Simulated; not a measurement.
Ionisation ladder of lead, from Pb66+ to Pb81+. Each ion is in the ground configuration listed by NIST, and IE = E(next ion) - E(this ion), with E = 0 for the bare nucleus. All-electron calculation, scalar-relativistic Kohn-Sham, PBEsol, spin-polarised, spherical densities, finite nucleus; open shells are filled with parallel spins first (spin-orbit coupling, left out, can overturn this in heavy ions); Fermi nuclear charge, rms radius 5.5012 fm. Program: a radial shooting solver on a logarithmic mesh with Libxc functionals.

species  configuration  E (hartree)  IE, Delta-SCF (eV)  -e(HOMO) (eV)     HOMO  <r> HOMO (bohr)  IE, NIST (eV)    kind  error (eV)
Pb66+     [Ne] 3s2 3p4  -15751.7879              7801.5         7739.2  3p down            0.162           7650  theory      +151.5
Pb67+     [Ne] 3s2 3p3  -15465.0868              7979.0         7912.8    3p up            0.161           7790  theory      +189.0
Pb68+     [Ne] 3s2 3p2  -15171.8631              8118.8         8053.0    3p up            0.160           8520  theory      -401.2
Pb69+     [Ne] 3s2 3p1  -14873.5033              8256.0         8191.6    3p up            0.160           8680  theory      -424.0
Pb70+         [Ne] 3s2  -14570.0994              9024.9         8965.5       3s            0.161           9000  theory       +24.9
Pb71+         [Ne] 3s1  -14238.4416              9177.0         9116.9    3s up            0.160           9150  theory       +27.0
Pb72+             [Ne]  -13901.1947               20233          20056       2p           0.0603          19590  theory      +643.4
Pb73+     [He] 2s2 2p5  -13157.6308               20606          20430  2p down           0.0600          19970  theory      +636.0
Pb74+     [He] 2s2 2p4  -12400.3750               20971          20800  2p down           0.0597          20380  theory      +591.2
Pb75+     [He] 2s2 2p3  -11629.6979               21467          21282    2p up           0.0592          20750  theory      +716.6
Pb76+     [He] 2s2 2p2  -10840.8147               21849          21666    2p up           0.0589          23460  theory     -1610.7
Pb77+     [He] 2s2 2p1  -10037.8691               22224          22046    2p up           0.0586          23940  theory     -1715.7
Pb78+         [He] 2s2   -9221.1429               24609          24466       2s           0.0651          24550  theory       +58.5
Pb79+         [He] 2s1   -8316.7964               24992          24846    2s up           0.0648        24938.2  theory       +53.6
Pb80+             [He]   -7398.3645               99846          99257       1s           0.0160        99491.8  theory      +354.1
Pb81+              1s1   -3729.0946              101474         100879    1s up           0.0159       101336.7  theory      +137.1

Reference values: NIST Atomic Spectra Database (exp. = measured, semi-emp. = semi-empirical, theory = theoretical value adopted there). The ionisation energy per charge of the ion left behind rises most, in proportion, at Pb80+ ([He]), from 312.40 to 1232.7 eV. Open shells are spherical and high-spin; term and fine-structure splittings are not resolved. Spin-orbit splitting is averaged out at the scalar-relativistic level.

Timing: 16 timed runs behind this needed 0.04 to 0.13 s of wall time each (median 0.08 s), on one thread (processor not recorded).
